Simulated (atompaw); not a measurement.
tantalum PAW (atompaw): all-electron and pseudo phase curves

```
Element                 : tantalum
Generator               : atompaw 4.2.0.5
Type                    : PAW
Functional              : PBE
Relativity              : scalar-relativistic
Frozen core             : [Xe] 4f14
Valence charge          : 5
Reference configuration : 5d3 6s2 6p0
Partial waves           : 6s (bound): rc 2.70 bohr; 6s channel at 2.1 Ry: rc 3.00 bohr; 6p (bound, empty): rc 3.00 bohr; 6p channel at 3 Ry: rc 3.00 bohr; 5d (bound): rc 3.00 bohr; 5d channel at 0.1 Ry: rc 3.00 bohr
Local potential         : vpsmatchnc scheme with l = 3 at 0 Ry, radius 2.55 bohr
Core correction         : smooth core density matched at 2.75 bohr
Augmentation charge     : gaussian compensation charge, radius 2.15 bohr; PAW radius 3.00 bohr; waves and projectors: custom rrkj gramschmidtortho
```

The phase is arctan(r·u′/u) with u = r·R(r), unwrapped; energies in Ry, scanned from -2 to 5 Ry. A pole is an energy at which the radial function vanishes at the test radius. The pseudo phase is shifted by a multiple of π to meet the all-electron one at the reference energy, and phase errors are pseudo minus all-electron; the curves can meet again beyond the range given. Levels narrower than the energy grid can be missing from the lists of poles. Where the grid stepped over a known ghost or core level, its pole and its step of π were put in at the level’s energy.

Q: For each channel, where are the poles, and over which energies does the pseudopotential scatter like the atom?

A:

```json
{"channel": "s", "radius (bohr)": "3.02", "reference energy (Ry)": "-0.40", "poles, all-electron": "1.16", "poles, pseudo": "1.16", "unbroken range about the reference energy with phases within 0.05 rad": "below 3.7", "phase error 1 Ry above the reference energy (rad)": "-0.000"}
{"channel": "p", "radius (bohr)": "3.02", "reference energy (Ry)": "-0.10", "poles, all-electron": "2.45", "poles, pseudo": "2.45", "unbroken range about the reference energy with phases within 0.05 rad": "below 4.5", "phase error 1 Ry above the reference energy (rad)": "-0.006"}
{"channel": "d", "radius (bohr)": "3.02", "reference energy (Ry)": "-0.26", "poles, all-electron": "0.13, 4.76", "poles, pseudo": "-1.46, 0.13", "unbroken range about the reference energy with phases within 0.05 rad": "-1.4 to 1.6", "phase error 1 Ry above the reference energy (rad)": "+0.001"}
```

Note: ghost states, extra bound levels that the all-electron valence spectrum of the same l lacks: s at -315.2 eV, p at -61.7 eV, d at -19.8 eV. A true bound ghost makes a file unfit for plane-wave use.

Phases in the p channel:

```
E (Ry)  all-electron  pseudo
 -2.00         1.331   1.319
 -1.52         1.283   1.276
 -1.04         1.211   1.207
 -0.56         1.075   1.073
 -0.08         0.716   0.716
  0.40        -0.374  -0.381
  0.88        -1.144  -1.150
  1.36        -1.382  -1.386
  1.84        -1.490  -1.492
  2.32        -1.556  -1.557
  2.80        -1.605  -1.606
  3.28        -1.650  -1.651
  3.76        -1.699  -1.703
  4.24        -1.764  -1.783
  4.72        -1.871  -1.982
```

Cost: the atompaw run behind this took 22 s of wall time on one thread (processor not recorded).
